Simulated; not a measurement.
Coupled-cluster diagnostics for Mg3Si (the lowest singlet isomer of a short search).

Geometry of the singlet (r2SCAN-D4/def2-TZVP):

Cartesian coordinates in Å:
```
Mg -2.1750 0.2798 1.2535
Mg 1.6791 -0.0128 -2.0215
Mg 0.8981 -0.4630 1.3468
Si -0.4022 0.1961 -0.5788
```

Correlated methods freeze 8 core orbitals; core or outer-core shells of Mg are correlated, in sets that lack core-valence functions. The structure comes from a short search, and lower isomers may exist.

Geometry of the charge 0 triplet (r2SCAN-D4/def2-TZVP):

```xyz
4

Mg   -0.5295    0.3262   -1.8433
Mg   -1.0538    0.7334    1.5322
Mg    0.4330   -1.7326    0.2095
Si    1.1503    0.6730    0.1016
```

Geometry of the charge 0 quintet (r2SCAN-D4/def2-TZVP):

Cartesian coordinates in Å:
```
Mg 1.7028 -1.4755 0.7930
Mg -1.9214 1.3222 -0.5158
Mg 0.9372 0.6531 -1.1986
Si -0.7186 -0.4997 0.9214
```

(1) Estimate the CCSD(T) correlation energy, the shares of MP2 and (T), T1 and the reference's ⟨S²⟩ for: charge 0, singlet, own geometry in def2-TZVPP; charge 0, triplet, own geometry in def2-TZVPP; charge 0, quintet, own geometry in def2-TZVPP; charge 1, doublet, vertical in def2-TZVPP; and the rough time on 4 threads of Intel Xeon on a shared host.

Results:

(1) 
| state | basis | correlation (eV) | MP2 share (%) | (T) share (%) | T1 | ⟨S²⟩ (pure) | wall time | remarks |
| --- | --- | --- | --- | --- | --- | --- | --- | --- |
| charge 0, singlet, own geometry | def2-TZVPP | -21.343 | 93.4 | 4.1 | 0.017 | 0.00 (0.00) | 53 s | restricted SCF unstable |
| charge 0, triplet, own geometry | def2-TZVPP | -19.991 | 89.8 | 3.3 | 0.053 | 2.68 (2.00) | 1.8 min | large T1, spin-contaminated |
| charge 0, quintet, own geometry | def2-TZVPP | -19.299 | 91.2 | 2.7 | 0.028 | 6.16 (6.00) | 1.8 min | spin-contaminated |
| charge 1, doublet, vertical | def2-TZVPP | -19.031 | 89.9 | 2.9 | 0.056 | 2.10 (0.75) | 1.9 min | large T1, spin-contaminated |
Customary marks for T1 are 0.02 (closed shells), 0.045 (open shells) and about 0.05 (3d metals). T1 exceeds 0.02 in 3 of 4 rows and 0.045 in 2; the higher it lies, the less the single-reference result can be trusted.
